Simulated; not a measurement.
The numbers below are computed, except where a source is named.
Lv I, 116 electrons, occupied as [Rn] 5f14 6d10 7s2 7p4 (a chosen configuration; the ground configuration is not known). Code: a radial shooting solver on a logarithmic mesh with Libxc functionals. Model: Dirac Kohn-Sham, PBE, spin-unpolarised, spherical densities, point nucleus; open shells fill j = l - 1/2 first.

Spin-orbit splittings of the eigenvalues, e(l+1/2) - e(l-1/2), with zeta = 2 splitting/(2l+1) and mean radii in bohr:

shell  occ.  splitting (eV)  zeta (eV)  <r> j=l-1/2  <r> j=l+1/2
2p        6           13450       8967      0.02852      0.04282
3p        6            3278       2185      0.09170       0.1172
3d       10           525.9      210.4      0.09967       0.1064
4p        6           945.5      630.3       0.2092       0.2553
4d       10           144.3      57.73       0.2463       0.2580
4f       14           42.95      12.27       0.2369       0.2424
5p        6           277.7      185.2       0.4264       0.5148
5d       10           37.72      15.09       0.5399       0.5649
5f       14           8.510      2.431       0.6350       0.6499
6p        6           63.42      42.28       0.8890        1.109
6d       10           5.519      2.207        1.366        1.461
7p        4           6.207      4.138        2.365        3.469

The calculation behind this took 0.32 s on one thread (processor not recorded).
